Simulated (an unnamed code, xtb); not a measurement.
One start relaxed at several levels (xtb for GFN2-xTB, else the unnamed code in def2-TZVP; the unnamed code runs unrestricted): F3OSi (intended: SMILES [O][Si](F)(F)F), every atom displaced at random, sigma 0.10 A.

```xyz
5

O      0.2556     1.3436    -1.0407
Si    -0.2659    -0.0459     0.0001
F     -1.3089    -0.2438     0.5415
F      0.7993     0.2831     1.2084
F      0.5198    -1.3371    -0.7095
```
Charge 0, spin multiplicity 2.

Bonds are judged by distance (1.2 times the sum of covalent radii, 1.32 for bridging hydrogen, 1.5 where pieces are held stiffly; atoms across a flat four-ring of two O, N, S or halogen bridges, and doubly bridged s-block atoms, are not joined).

The multiplicity alone is fixed; the levels may sit in different spatial states.

| level | first stationary point | lowering from it (kcal/mol) | final structure | point group | F–Si bonds (Å) | O–Si bonds (Å) | lowest mode (cm⁻¹) | rough cost (core-s, shared machine) |
|---|---|---|---|---|---|---|---|---|
| GFN2-xTB | minimum | 0.0 | same bonds | C3v | 1.587 | 1.567 | 120 | - |
| PBE | minimum | 0.0 | same bonds | Cs | 1.585 to 1.586 | 1.659 | 114 | 400 |
| PBE0 | minimum | 0.0 | same bonds | Cs | (withheld) | (withheld) | (withheld) | 500 |

Q: Estimate the withheld PBE0 entries.

A: 
- PBE0, F–Si bonds (Å): 1.564 to 1.565
- PBE0, O–Si bonds (Å): 1.650
- PBE0, lowest mode (cm⁻¹): 102

GFN2-xTB: This xTB method has no spin polarisation; the multiplicity only sets the occupations.
PBE, PBE0: At the end point <S²> = 0.75.
